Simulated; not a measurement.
Ar III, 16 electrons, occupied as [Ne] 3s2 3p4 (the NIST ground configuration). Method: non-relativistic Kohn-Sham, LDA (Slater exchange, Perdew-Wang correlation), spin-polarised, spherical densities, point nucleus; open shells are filled with parallel spins first; computed with a radial shooting solver on a logarithmic mesh with Libxc functionals.

Unscreened Slater integrals over Kohn-Sham orbitals (eV). They are taken over the spin-up orbitals. Empty in this configuration: 3d.

integral,value
"F0(3p,3p)",16.844
"F2(3p,3p)",8.5033
"F0(3p,3s)",17.572
"G1(3p,3s)",11.697
"F0(3p,2p)",22.919
"F2(3p,2p)",4.1789
"G0(3p,2p)",1.6810
"G2(3p,2p)",1.7025
"F0(3p,3d)",14.521
"F2(3p,3d)",6.8843
"G1(3p,3d)",8.6356
"G3(3p,3d)",5.1753
"F0(3s,3s)",18.406
"F0(3s,2p)",24.479
"G1(3s,2p)",1.9345
"F0(3s,3d)",15.022
"G2(3s,3d)",6.4271
"F0(2p,2p)",66.030
"F2(2p,2p)",30.713
"F0(2p,3d)",17.838
"F2(2p,3d)",2.5023
"G1(2p,3d)",1.5247
"G3(2p,3d)",0.85751
"F0(3d,3d)",12.900
"F2(3d,3d)",6.1145
"F4(3d,3d)",3.8360

Derived for the open shells (J is the average intra-shell exchange parameter used in DFT+U). 3p: J = F2/5 = 1.701 eV; in LS coupling 1D lies 6 F2/25 = 2.041 eV above 3P.

The calculation behind this needed 0.14 s on one thread (processor not recorded).
